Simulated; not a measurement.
Reactions of C$_{2}$H$_{7}$BrGe (`[GeH3][CH2]CBr`).

Computed with an electronic-structure code on PBE0-D4/def2-TZVP structures; ΔE is electronic, products minus reactants. CCSD(T)/CBS is the MP2 limit (def2-TZVPP, def2-QZVPP) plus CCSD(T) − MP2 in def2-TZVPP, frozen cores. This one scheme is used for every species. DFT in def2-TZVPP. No spin–orbit coupling; open shells (•) take unrestricted orbitals. For Br, Ge outer-core shells are correlated without core-valence functions, which leaves a few kJ/mol of doubt a bond. Scalar relativity is left out up to krypton. Each species was taken in one conformer, which may not be the lowest.

| reaction | r2SCAN-D4 (kJ/mol) | ωB97M-V (kJ/mol) | PBE0-D4 (kJ/mol) | CCSD(T)/CBS(def2) (kJ/mol) |
| --- | --- | --- | --- | --- |
| `[GeH3][CH2]CBr` + H₂ → `C[CH2][GeH3]` + HBr | -63 | -67 | -67 | -64 |
| `[GeH3][CH2]CBr` + H₂O → `OC[CH2][GeH3]` + HBr | 35 | 33 | 36 | 41 |
| `[GeH3][CH2]CBr` → `[CH2]Br`• + `[CH2][GeH3]`• | 360 | 396 | 385 | 401 |
| `[GeH3][CH2]CBr` + `O[SiH](F)F` → `F[SiH](F)[O][GeH3]` + `CCBr` | -58 | -59 | -53 | -55 |
| `[GeH3][CH2]CBr` + HBr → `BrCCBr` + GeH₄ | 31 | 33 | 32 | 35 |
| `[GeH3][CH2]CBr` → `CCBr` + `[GeH2]` | 163 | 142 | 157 | 154 |
| `[GeH3][CH2]CBr` + H–F → `F[CH2][GeH3]` + `CBr` | 65 | 65 | 71 | 82 |
| `[GeH3][CH2]CBr` + `B[CH2][AlH2]` → `B[CH2][AlH][GeH3]` + `CCBr` | -55 | -48 | -57 | -48 |
| `[GeH3][CH2]CBr` → `C[CH]([GeH3])Br` | 5 | 3 | 5 | 2 |
| `[GeH3][CH2]CBr` + `CCS[SiH2]Cl` → `Cl[SiH2][S][GeH3]` + `CCCCBr` | -72 | -73 | -73 | -71 |

Largest T1 diagnostic: 0.014, for `[CH2]Br`•.

Wall-clock times of runs on species here (2 to 14 atoms): PBE0-D4/def2-TZVPP single point (23 runs), 0.05 to 7 s each on 2 to 4 threads, plus one NVIDIA H100 GPU for one of the runs; PBE0-D4/def2-TZVP vibrational analysis (17 runs), 0.15 s to 3.6 min each on 2 to 4 threads, plus one NVIDIA H100 GPU for one of the runs. They ran on various AMD EPYC and Arm Neoverse processors (where recorded). Some hosts and some GPUs were shared with other jobs. The program was a development build.
